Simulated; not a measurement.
Cl$_{2}$NbO, doublet, at a GFN2-xTB geometry (such geometries of metal compounds can be far from the true shape) (the multiplicity is a formal guess) (core potentials on Nb).

The input:
Input:
```yaml
crystal:
  periodic: [false, false, false]
  atoms:
    - {symbol: Nb, position_ang: [0.25310474, -0.11572871, -0.06124774]}
    - {symbol: O, position_ang: [1.74032183, -0.79573852, -0.42113304]}
    - {symbol: Cl, position_ang: [-0.64095868, -0.42176190, 1.89208849]}
    - {symbol: Cl, position_ang: [-0.78844539, 1.07533749, -1.54619311]}
basis:
  gaussian:
    orbitals: def2-TZVPP
hamiltonian:
  xc: hf
magnetization: {spin_polarized: true, initial_magnetization: 1}
```

Q: Give the total energy at the level HF/def2-TZVPP.

A: -1050.4576 Eh

Q: What is the computed <S^2> (HF/def2-TZVPP)?

A: 0.773

Q: Predict the number of basis functions from HF/def2-TZVPP.

A: 171

Q: Roughly what does it cost on one core?

A: around 40 core-seconds (rough).
